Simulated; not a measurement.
A geometry optimisation was started from the structure below. SeCl4, start shape: tetrahedral.

```xyz
5

Se     0.0000     0.0000     0.0000
Cl     0.0000     0.0000     2.3430
Cl     2.2090     0.0000    -0.7810
Cl    -1.1045     1.9130    -0.7810
Cl    -1.1045    -1.9130    -0.7810
```
Charge 0, spin multiplicity 1.

Where does a relaxation with PBE0-D3(BJ)/def2-TZVP, restricted as run take it?

After 3 energy evaluations the energy has fallen by 3.02 kcal/mol and the intended bonds are there, in a shape that is tetrahedral. The end point (Td): saddle of order 3, 73i, 73i, 73i cm⁻¹. The lowest imaginary mode moves mainly Cl4, Cl5, Cl3, Cl2, Se1. The symmetry of the start probably held the run here.
Followed downhill from there, the structure relaxes by a further 6.34 kcal/mol and now the bonds are those of the previous point, in a shape that is trigonal monopyramidal (now against before: Cl–Se 2.14/2.27/2.32 against 2.27 Å; sorted bond angles differing by up to 19°). The end point (Cs): first-order saddle, 64i cm⁻¹. The lowest imaginary mode moves mainly Cl4, Cl3, Cl2.
Pushed off the saddle, the structure relaxes by a further 7.84 kcal/mol and now the bonds are those of the previous point, in a shape that is four-coordinate with largest angles of 176° and 102° (now against before: Cl–Se 2.14/2.32 against 2.14/2.27/2.32 Å; sorted bond angles differing by up to 52°). The end point (C2v): minimum.

Final geometry:
Distances (Å): Se1–Cl2 2.138, Se1–Cl3 2.321, Se1–Cl4 2.321, Se1–Cl5 2.138; angles (°): Cl2–Se1–Cl3 91.3, Cl2–Se1–Cl4 91.2, Cl2–Se1–Cl5 102.1, Cl3–Se1–Cl4 176.0, Cl3–Se1–Cl5 91.3, Cl4–Se1–Cl5 91.2.

Bonds are judged by distance (1.2 times the sum of covalent radii, 1.32 for bridging hydrogen, 1.5 where pieces are held stiffly; atoms across a flat four-ring of two O, N, S or halogen bridges, and doubly bridged s-block atoms, are not joined).
